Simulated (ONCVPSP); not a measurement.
## Fr (Z = 87): one change to an ONCV potential, before and after

francium (Fr), optimised norm-conserving Vanderbilt (ONCV), made with ONCVPSP 4.0.1 (PBE, non-relativistic). Core [Xe] 4f14 5d10, reference 6s2 6p6 7p1. Waves: 6s: rc 3.15 bohr, ncon 4, nbas 8, qcut 4.9 1/bohr, 2 projectors, debl 2.8 Ha; 6p+7p: rc 3.75 bohr, ncon 5, nbas 9, qcut 4.1 1/bohr, 2 projectors; d scattering state at 0.2 Ha: rc 3.40 bohr, ncon 4, nbas 7, qcut 2.7 1/bohr, 1 projector. Local part: polynomial inside 2.90 bohr (lpopt 5, dvloc0 0 Ha). Core correction: Teter function, fcfact 3.25, rcfact 1.6.

In the d channel the program set the typed energies aside and used 0.050 Ha.

All-electron outer shells of the reference configuration (PBE, non-relativistic, ld1.x):

```json
{"shell": "6s", "level (eV)": "-23.78", "outermost node (bohr)": "0.99", "outermost maximum (bohr)": "1.77"}
{"shell": "6p", "level (eV)": "-13.60", "outermost node (bohr)": "1.05", "outermost maximum (bohr)": "2.01"}
{"shell": "7p", "level (eV)": "-1.27", "outermost node (bohr)": "2.83", "outermost maximum (bohr)": "7.18"}
```

Change: local potential polynomial inside 2.90 bohr (lpopt 5, dvloc0 -3 Ha).

Cutoffs: the cutoffs (Ha) at which the residual kinetic energy of the hardest occupied pseudo-wave falls to 1 and 0.1 mHa per electron; they do not see the model core or the augmentation charge, which bear on the density cutoff. Errors are all-electron minus pseudo energies relative to the spin-unpolarised reference configuration.

What does the change do?

The potential gets neither clearly harder nor softer (6.4 Ha and 7.9 Ha → 6.4 Ha and 7.9 Ha); the lowest positive-energy flag moves from none to s at 6.9 eV; the number of tests with a reliable result goes from 4 to 1; the range in which the s phases agree narrows (upper end 3.3 → -0.0); neither file shows a bound ghost.

| quantity | base | changed |
| --- | --- | --- |
| cutoff, loose | 6.4 Ha | 6.4 Ha |
| cutoff, tight | 7.9 Ha | 7.9 Ha |
| bound ghosts | none | none |
| GHOST(+) flags under 300 eV | none | s at 6.9 eV, p at 45.5 eV |
| tests with a reliable result | 4 of 4 | 1 of 4 |
| error for 6s2 6p6 7p0, meV [ΔE 2.42 eV] | -0.1 | -0.1 |
| s: phases at 3.19 bohr within 0.05 rad from the reference energy up to (Ha; the scan ends near 5) | 3.3 | -0.0 |
| p: phases at 3.82 bohr within 0.05 rad from the reference energy up to (Ha; the scan ends near 5) | 2.3 | 1.4 |
| d: phases at 3.45 bohr within 0.05 rad from the reference energy up to (Ha; the scan ends near 5) | 0.9 | 0.4 |
| rms error of d²Exc/dni dnj with the model core, mHa | 2.05 | 2.05 |

Of two timed runs behind this, the shorter needed 5.5 s of wall time and the longer 6.3 s, on one thread (processor not recorded).
